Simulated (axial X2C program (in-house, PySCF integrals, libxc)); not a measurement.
## Levels of TsS by electron attachment to TsS⁺ (EOM-EA-CCSD)

Calculated with an axial X2C code built on PySCF integrals: two-component X2C with atomic mean-field Coulomb and Gaunt terms, Gaussian nuclei, basis Ts dyall-acv3z, S dyall-av3z with contracted cores.

R = 2.577 Å (near the PBE0 minimum at charge 0 of the determinant lowest at the starting distance; the state shown can have its own minimum elsewhere).

Hartree–Fock spinors of TsS⁺ (one of each Kramers pair; a window near the gap, which can cut inner shells):

| ω | occupied | ε (eV) | character |
| --- | --- | --- | --- |
| 1/2 | yes | -29.31 | 75% S s, 15% Ts p, 5% Ts d |
| 1/2 | yes | -24.50 | 84% Ts p, 7% S s, 5% S p |
| 1/2 | yes | -16.10 | 74% S p, 20% Ts p, 2% Ts d |
| 1/2 | yes | -15.69 | 79% S p, 13% Ts p, 4% Ts d |
| 3/2 | yes | -13.95 | 52% Ts p, 41% S p, 4% S d |
| 3/2 | no | -6.71 | 47% S p, 37% Ts p, 10% Ts d |
| 1/2 | no | -5.26 | 51% Ts p, 20% S p, 13% Ts s |
| 1/2 | no | -3.14 | 63% Ts s, 11% Ts p, 11% S s |
| 1/2 | no | -2.25 | 80% Ts p, 12% Ts d, 3% S p |
| 3/2 | no | -1.86 | 91% Ts p, 4% S p, 4% Ts d |
| 1/2 | no | -1.71 | 89% Ts p, 4% Ts d, 3% S p |

Levels of TsS obtained by attaching an electron to TsS⁺:

```
  Ω  binding energy (eV)  above lowest (cm⁻¹)                 attached spinor  one-particle weight
3/2                7.102                    0   49% S pπ, 37% Ts pπ, 8% Ts dπ                 0.94
1/2                5.797                10522  39% Ts pσ, 19% S pσ, 13% Ts pπ                 0.96
1/2                3.657                27785  63% Ts sσ, 12% S sσ, 10% Ts dσ                 0.83
```

This point took 29 s on 1 thread of Arm Neoverse N1, on a shared host.

Reference electrons by ω block (each with its −ω partner): 1/2: 37, 3/2: 19, 5/2: 8, 7/2: 2. 12 electrons of TsS⁺ correlated (inner shells frozen), 92 natural virtual spinors (a truncated set); levels can be off by some tenths of an eV. Roots sought by Ω: (1/2: 5, 3/2: 4, 5/2: 2, 7/2: 1); rows need 60 % one-particle weight and stop where some Ω has no more roots. Missing are any skipped roots, higher Ω and states of a further excitation; these come out far too high here and may in truth be low or lowest. T1 of the reference 0.038 (Lee–Taylor). The reference was not checked to be the lowest state of its species. Number of frozen shells: Ts 6 s, 5 p, 4 d, 2 f; S 2 s, 1 p. Large amplitudes in the reference (orbital relaxation or multireference character) lower the reliability. Left out with split weight: Ω = 1/2 at 3.70 eV (0.19).
